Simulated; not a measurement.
Calculated with an electronic-structure code (gas phase, PBE0-D4/def2-TZVP geometries, no zero-point term in ΔE). CCSD(T)/CBS is the MP2 limit (def2-TZVPP, def2-QZVPP) plus CCSD(T) − MP2 in def2-TZVPP, frozen cores. This one scheme is used for every species. Each species was taken in one conformer, which may not be the lowest.

Reaction (substitution at a C–C bond): `CBCC(O)=S` + CH₃SH → `CSC(O)=S` + `CBC`

`CBCC(O)=S`:

```xyz
13

C    -1.057    1.125   -1.376
B    -0.060    0.142   -0.715
C    -0.222   -0.367    0.756
C     1.027   -0.689    1.520
O     1.919   -1.432    0.864
S     1.312   -0.197    3.039
H    -2.013    1.230   -0.858
H    -0.563    2.109   -1.330
H    -1.224    0.937   -2.439
H     0.876   -0.259   -1.365
H    -0.757   -1.325    0.597
H    -0.882    0.248    1.367
H     1.645   -1.523   -0.060
```

CH₃SH:

```xyz
6

C     0.008   -0.194    0.451
S     0.735    0.384   -1.098
H    -0.492    0.614    0.984
H     0.838   -0.550    1.061
H    -0.681   -1.021    0.286
H    -0.409    0.767   -1.685
```

`CSC(O)=S`:

Z-matrix (Å, degrees):
```
C
S 1 1.786
H 1 1.089 2 110.1
H 1 1.089 2 110.1 3 121.1
H 1 1.091 2 105.9 3 -119.4
C 2 1.749 1 102.5 3 -60.5
S 6 1.620 2 126.6 1 0.0
O 6 1.337 2 111.8 1 -180.0
H 8 0.968 6 111.0 2 0.0
```

`CBC`:

Z-matrix (Å, degrees):
```
C
B 1 1.558
H 1 1.093 2 113.7
H 1 1.102 2 105.5 3 114.6
H 1 1.092 2 115.1 3 -128.0
C 2 1.557 1 123.5 3 143.0
H 2 1.204 1 118.3 3 -36.9
H 6 1.102 2 105.4 1 -101.6
H 6 1.093 2 113.8 1 143.8
H 6 1.093 2 115.0 1 15.7
```

```
        level  ΔE (kcal/mol)
HF/def2-QZVPP            0.1
 HF/CBS(def2)            0.2
```

Task: What does CCSD(T)/CBS give? (An estimate is asked.)

Result: The calculation gave: -3.6 kcal/mol. The listed levels differ from it by 3.7, 3.8 kcal/mol.

Largest T1 diagnostic among the species: 0.016.

From PBE to PBE0 (25 % exact exchange), in def2-TZVPP and without D4, ΔE moves by +1.7 kcal/mol. In def2-TZVPP, CCSD(T) changes the Hartree–Fock value by −2.9 kcal/mol (the triples alone add −1.2 kcal/mol) and MP2 changes it by −5.1 kcal/mol.

CCSD(T)/CBS has its own doubt, a few kJ/mol and more with outer-core shells, so smaller differences from it don't rank the levels.

Wall-clock times of runs on species here (6 to 13 atoms): PBE0-D4/def2-TZVPP single point (4 runs), 0.35 to 4.3 s each on 2 to 4 threads; CCSD(T)/def2-QZVPP single point, 14 s on 4 threads; PBE0-D4/def2-TZVP relaxation (4 runs), 2.7 s to 2.3 min each on 2 to 4 threads; MP2/def2-QZVPP single point (3 runs), 9 to 36 s each on 2 to 4 threads; CCSD(T)/def2-TZVPP single point (4 runs), 1.4 s to 16 min each on 2 to 4 threads; PBE0-D4/def2-TZVP vibrational analysis (2 runs), 7.5 to 88 s each on 2 to 4 threads. They ran on various AMD EPYC, Arm Neoverse and Intel Xeon processors (where recorded). Some hosts were shared, and the program was a development build.
